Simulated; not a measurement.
Computed with an electronic-structure code on PBE0-D4/def2-TZVP structures; ΔE is electronic, products minus reactants. CBS: MP2 limit from def2 TZ/QZ plus the TZ coupled-cluster correction, frozen cores. This one scheme is used for every species. DFT in def2-TZVPP.

Reaction (substitution at a C–C bond): `CC1(Cl)CB1F` + `BN` → `BNC` + `FB1CC1Cl`

CCSD(T)/CBS gives +10.7 kcal/mol.

Problem. Another level gave +9.7 kcal/mol. Which?
A. B97M-V/def2-TZVPP
B. MP2/def2-TZVPP
C. BLYP/def2-TZVPP
D. PBE-D4/def2-TZVPP

Solution. D. PBE-D4 9.7, MP2/def2-TZVPP 11.7, BLYP 8.1, B97M-V 10.7 kcal/mol.

Largest T1 diagnostic among the species: 0.012.

Leaving LDA and LC-ωPBE aside and taking each functional with its dispersion term where it has one, the values, not all of them listed here, spread over 1.2 kcal/mol, from BLYP-D4 to B97M-V. LDA lies +0.9 kcal/mol from PBE without D4. In def2-TZVPP, CCSD(T) changes the Hartree–Fock value by +1.9 kcal/mol (the triples alone add +0.4 kcal/mol) and MP2 changes it by +3.1 kcal/mol.

CCSD(T)/CBS has its own doubt, a few kJ/mol and more with outer-core shells, so smaller differences from it don't rank the levels.

Wall-clock times of runs on species here (6 to 11 atoms): BLYP-D4/def2-TZVPP single point (4 runs), 0.6 to 2.7 s each; PBE0-D4/def2-TZVP vibrational analysis (4 runs), 9 s to 2.5 min each. They ran on 2 to 4 threads of Arm Neoverse V1 or Arm Neoverse V2 (where recorded). Some hosts were shared with other jobs. The program was a development build.
